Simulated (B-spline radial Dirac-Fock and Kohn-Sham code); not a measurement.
## Form factor and incoherent scattering function of At¹²⁺

System: At¹²⁺, [Xe] 4f14 5d5.

These are calculated numbers from a B-spline atomic structure program; the model is Dirac-Fock orbitals of the configuration average with a finite nucleus. f₀ is the Fourier transform of the spherical electron density, S the Waller-Hartree incoherent function, and s = sin θ/λ. The electron scattering factor follows from the Mott-Bethe formula f_e = 0.023934 Å⁻¹·(Z − f₀)/s².

```
s (Å⁻¹)      f₀       S  f_e (Å)
      0  73.000   0.000        –
    0.1  71.674   1.146   31.895
   0.12  71.108   1.621   23.090
   0.15  70.092   2.451   15.858
   0.18  68.897   3.396   11.895
   0.22  67.065   4.783    8.869
   0.27  64.478   6.633    6.738
   0.33  61.098   8.900    5.253
   0.41  56.435  11.868    4.067
   0.49  51.907  14.720    3.299
    0.6  46.272  18.450    2.575
   0.74  40.273  22.807    1.955
    0.9  34.759  27.087    1.485
    1.1  29.212  31.476    1.104
   1.35  23.771  36.077    0.804
   1.64  19.296  40.733    0.585
   2.01  15.853  45.886    0.410
   2.45  13.447  50.867    0.285
      3  11.073  55.357    0.197
   3.66   8.538  58.998    0.137
   4.48   6.361  62.132    0.094
   5.47   5.046  64.791    0.064
   6.68   4.211  67.015    0.043
```

f₀ starts at the number of electrons, 73, and has fallen to half at s ≈ 0.85 Å⁻¹. The sum of ⟨r²⟩ over the electrons is 18.38 bohr². For an ion f_e diverges as s goes to zero, because of the net charge.
